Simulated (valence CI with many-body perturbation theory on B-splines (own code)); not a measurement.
# Lr LXXXII: magnetic and hyperfine properties of the levels

Computed by relativistic CI+MBPT: four valence electrons over a frozen Dirac-Fock core [Ar], a basis of 9 s, 9 p, 10 d, 8 f, 5 g, 3 h, 1 i functions for each j, with the one-electron correlation potential Σ1, the two-electron term Σ2, the three-electron term Σ3, Breit, model QED; selected CI, second order for the rest (own B-spline code, finite nucleus).

The last digits are not significant, and no measured levels were compared; by estimate large intervals hold to a few tenths of a per cent, small ones and those within an open d or f shell to about a per cent. Only levels of the ground parity were solved; by the run's estimate the other parity begins above the list, which can be wrong where configurations are misplaced.

A/g_I is the dipole constant over the nuclear g factor μ/I (μ in nuclear magnetons, uniformly magnetised nucleus), B/Q the quadrupole constant per barn. Both hold the static response of the core; the bare values leave it out. Large factors of s and p1/2 electrons are usually good to 5 to 10 %; those of open d and f shells near neutrality can be off by tens of per cent, and small factors of p3/2, d and f electrons come from cancelling terms and can be off by a factor of two or in sign, in half-filled shells by more. B is blank for J = 1/2, where it vanishes, and for nearly pure S terms. Energies count from the lowest level. Levels with J = 0 are left out.

Levels are named by their leading jj configuration (3d3/2^4 stands for four electrons in 3d with j = 3/2), which in mixed levels can hold well under half, so a name can repeat and another be missing.

```csv
Level,E (eV),g,A/g_I (MHz),A/g_I bare,B/Q (MHz/b),B/Q bare
(3d3/2^3 3d5/2) J=1,329.52,1.478,-44500,-39100,53500,53100
(3d3/2^3 3d5/2) J=4,344.46,1.030,212000,214000,525,-1340
(3d3/2^3 3d5/2) J=2,353.68,1.146,145000,148000,256000,256000
(3d3/2^3 3d5/2) J=3,357.87,1.067,193000,195000,203000,203000
```

Timing: the run behind this took 44 s on one thread of Arm Neoverse V1. The host was shared with other jobs, which can slow a run.
